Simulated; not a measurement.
Program: an electronic-structure code.

The input (input.yaml):

```yaml
crystal:
  periodic: [false, false, false]
  atoms:
    - { symbol: C, position_ang: [-2.117921, 0.707508, -1.341135] }
    - { symbol: Si, position_ang: [-0.778006, 0.559994, -0.031974] }
    - { symbol: O, position_ang: [-0.456393, -1.139333, 0.196931] }
    - { symbol: C, position_ang: [0.785676, -1.261832, 0.989414] }
    - { symbol: Si, position_ang: [2.179706, -0.06186, 0.402244] }
    - { symbol: S, position_ang: [1.086696, 1.475023, -0.588711] }
    - { symbol: H, position_ang: [-1.803333, 0.256007, -2.296117] }
    - { symbol: H, position_ang: [-3.039998, 0.19944, -1.011908] }
    - { symbol: H, position_ang: [-2.366279, 1.765082, -1.53155] }
    - { symbol: H, position_ang: [-1.272352, 1.154055, 1.219125] }
    - { symbol: H, position_ang: [0.592391, -1.083994, 2.079618] }
    - { symbol: H, position_ang: [1.113054, -2.32327, 0.900153] }
    - { symbol: H, position_ang: [2.941866, 0.438671, 1.544092] }
    - { symbol: H, position_ang: [3.121892, -0.714792, -0.501382] }
magnetization:
  spin_polarized: true
basis:
  gaussian: { orbitals: STO-3G }
hamiltonian:
  xc: pbe
  dispersion: d4
md:
  timestep: 0.25
  n_steps: 25
  ensemble: nve
  temperature: 200.0
  initial_velocities: maxwell_boltzmann
  seed: 527706
  friction: 0.01
```

Launched with:

```bash
$ dft run input.yaml --threads 1 --pin off --max-ram 2048MiB --backend cpu --events-out ev --progress --plain --runs-dir out
```

Question: What happens when this is run?

Answer: The program refused the input.

```
Error: invalid value for `md.friction`: only applies to ensemble: nvt_langevin or npt_langevin — drop it or switch ensemble
```

Time and hardware: the PBE-D4/STO-3G dynamics run behind this (14 atoms in its input) lasted 0.03 s of wall time on one thread of Arm Neoverse N1. The host was shared with other jobs. The program was a development build.
